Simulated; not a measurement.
Reaction (ligand exchange at a Ge–C bond): `[BH2][GeH2][CH]=O` + HBr → `[BH2][GeH2][Br]` + `C=O`

Program: an electronic-structure code. Geometries: PBE0-D4/def2-TZVP. ΔE: electronic, gas phase. CBS: MP2 limit from def2 TZ/QZ plus the TZ coupled-cluster correction, frozen cores. This one scheme is used for every species. DFT in def2-TZVPP. HSE06 is defined as in plane-wave codes. For Br, Ge outer-core shells are correlated without core-valence functions, which leaves a few kJ/mol of doubt a bond. Scalar relativity is left out up to krypton. Each species was taken in one conformer, which may not be the lowest.

`[BH2][GeH2][CH]=O`:

```xyz
9

B     0.401   -0.576    1.569
Ge    0.668   -0.074   -0.401
C    -1.100    0.666   -1.047
O    -1.319    1.836   -1.163
H     0.924    0.039    2.448
H    -0.335   -1.473    1.851
H     0.916   -1.323   -1.271
H     1.736    0.987   -0.695
H    -1.892   -0.082   -1.292
```

HBr:

Cartesian coordinates in Å:
```
Br 0.350 0.597 0.158
H -0.350 -0.597 -0.158
```

`[BH2][GeH2][Br]`:

Z-matrix (Å, degrees):
```
Ge
Br 1 2.323
B 1 2.054 2 111.2
H 1 1.539 2 105.7 3 122.6
H 1 1.539 2 105.7 3 -122.5
H 3 1.191 1 121.7 2 -0.6
H 3 1.195 1 118.5 2 179.4
```

`C=O`:

Z-matrix (Å, degrees):
```
C
O 1 1.195
H 1 1.109 2 122.0
H 1 1.109 2 122.0 3 -180.0
```

CCSD(T)/CBS gives -104.0 kJ/mol.

(1) Another level gave -109.9 kJ/mol. Which?
A. HF/def2-TZVPP
B. BLYP-D4/def2-TZVPP
C. HSE06-D4/def2-TZVPP
D. PBE-QIDH/def2-TZVPP

Largest T1 diagnostic among the species: 0.016.

Answers

(1) D. PBE-QIDH -109.9, BLYP-D4 -89.9, HSE06-D4 -102.1, HF/def2-TZVPP -130.4 kJ/mol.

From r2SCAN to r2SCAN0 (25 % exact exchange), in def2-TZVPP and without D4, ΔE moves by −10.3 kJ/mol. In def2-TZVPP, CCSD(T) changes the Hartree–Fock value by +27.8 kJ/mol (the triples alone add +4.1 kJ/mol) and MP2 changes it by +21.3 kJ/mol.

CCSD(T)/CBS has its own doubt, a few kJ/mol and more with outer-core shells, so smaller differences from it don't rank the levels.

Wall times of runs on species here (2 to 9 atoms): HSE06-D4/def2-TZVPP single point, 0.45 s on 2 threads; BLYP-D4/def2-TZVPP single point (4 runs), 0.35 to 2.8 s each on 2 to 4 threads; PBE0-D4/def2-TZVPP single point (4 runs), 0.35 to 3.7 s each on 2 to 4 threads; PBE0-D4/def2-TZVP relaxation (4 runs), 2.5 to 97 s each on 2 to 4 threads; CCSD(T)/def2-TZVPP single point (4 runs), 0.89 s to 2.4 min each on 2 to 4 threads; PBE0-D4/def2-TZVP vibrational analysis (4 runs), 3.5 s to 2.4 min each on 2 to 4 threads. They ran on AMD EPYC 7R13 or Arm Neoverse V1 (where recorded). Some hosts were shared, and the program was a development build.
